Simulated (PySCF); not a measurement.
These compounds are isomers of formula C3H10NPSi.

A. `C=CN(C)[SiH2]P`
B. SMILES CP1(=N[SiH3])CC1
C. `C[P@@]1(=N)C[C@H]1[SiH3]`

Spectrum 1. $^{13}$C{$^{1}$H} NMR (computed): δ 22.7 (CH2), 20.0 (CH3), 0.8 (CH).

Spectrum 2. $^{13}$C{$^{1}$H} NMR (computed): δ 18.5 (CH3), 9.2 (CH2).

Spectrum 3. $^{13}$C{$^{1}$H} NMR (computed): δ 145.6 (CH), 85.4 (CH2), 34.8 (CH3).

PySCF 2.14 calculation with NMR shieldings at PBE0/pcSseg-1/GIAO and geometry: GFN2-xTB; non-relativistic, fast rotation and ring inversion assumed for equivalent nuclei, no solvent, one computed conformer.

Chemical shifts δ = σref − σ; $^{13}$C against TMS, all at this level. Splittings of carbon signals by F and P are missing where no couplings were computed. Shifts are as computed. Against solution values, carbons near 30 ppm lie about +3 ppm off and those near 130 ppm about +5 ppm. Of 1211 compounds with measured shifts, 218 miss one by over three times the rms of a fit or turn the order of signals round; such compounds aren't used in these exercises.

Q: Match each spectrum to its structure.

A: 1–C, 2–B, 3–A.

- Spectrum 1 (C): 3 $^{13}$C signals; δC 22.7 is a three-membered-ring carbon; δC 0.8 is a three-membered-ring carbon.
- Spectrum 2 (B): 2 $^{13}$C signals; δC 9.2 is a three-membered-ring carbon; δC 18.5 is a methyl carbon bonded to P.
- Spectrum 3 (A): 3 $^{13}$C signals; δC 145.6 is an alkene carbon bearing nitrogen; δC 85.4 is a β carbon of an enol-ether or enamine type C=C.

Cost: 3 timed runs behind this (PBE0/pcSseg-1 NMR shielding; inputs of 16 atoms) took 21 to 62 s of wall time each, on one thread of Arm Neoverse V1 or Arm Neoverse V2 (where recorded). Some hosts were shared with other jobs.
